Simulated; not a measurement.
These are the eigenvalues of the occupied orbitals of an atom or ion with whole-number occupations (eV). All-electron calculation, Dirac Kohn-Sham, LB94 model potential, spin-unpolarised, spherical densities, finite nucleus; Fermi nuclear charge, rms radius of each element as measured or else 0.836 A^(1/3) + 0.57 fm. Program: a radial shooting solver on a logarithmic mesh with Libxc functionals.

| orbital | eigenvalue |
|---|---|
| 1s1/2 | -108539.4 |
| 2s1/2 | -26719.95 |
| 2p1/2 | -26356.34 |

Which element is it, and in what charge state? The configuration may be excited. Open shells, if any, fill j = l - 1/2 first.

Answer. Z = 86, radon, charge +80: Rn80+ in [He] 2s2 2p2. The list shows which subshells hold electrons but not how many an open one holds; the 1s level, -3988.7 hartree, gives Z - s = 89.3 by -(Z - s)^2/2, which with screening and relativity narrows Z to a few neighbours, and the depths of the outer levels then fix element, charge and occupations together.

Time and hardware: the run behind this took 0.04 s on one thread (processor not recorded).
